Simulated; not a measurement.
Results of a calculation; reference values are marked as such.
Problem. Species: At48+. Configuration: [Kr] 4d1 (the NIST ground configuration). Level of theory: Dirac Kohn-Sham, LB94 model potential, spin-unpolarised, spherical densities, finite nucleus; open shells fill j = l - 1/2 first; Fermi nuclear charge, rms radius 5.5391 fm (a radial shooting solver on a logarithmic mesh with Libxc functionals). Some entries of the table are withheld. Estimate them.

orbital  occ.  eigenvalue (eV)  <1/r> (bohr^-1)
1s1/2       2              (1)              (2)
2s1/2       2              (3)            26.73
2p1/2       2        -19231.50            26.72
2p3/2       4        -16609.67            20.86
3s1/2       2        -6637.156            9.902
3p1/2       2        -6348.247            9.828
3p3/2       4        -5741.191            8.297
3d3/2       4        -5275.152            8.188
3d5/2       6        -5145.919            7.856
4s1/2       2        -3101.009            4.710
4p1/2       2        -2974.727            4.646
4p3/2       4        -2776.780            4.108
4d3/2       1        -2578.445            4.004
4d5/2       0        -2536.362            3.888

Solution. 
(1) 1s1/2 eigenvalue (eV): -98441.91
(2) 1s1/2 <1/r> (bohr^-1): 107.2
(3) 2s1/2 eigenvalue (eV): -19872.72

Timing: the calculation behind this took 0.16 s of wall time on one thread (processor not recorded).
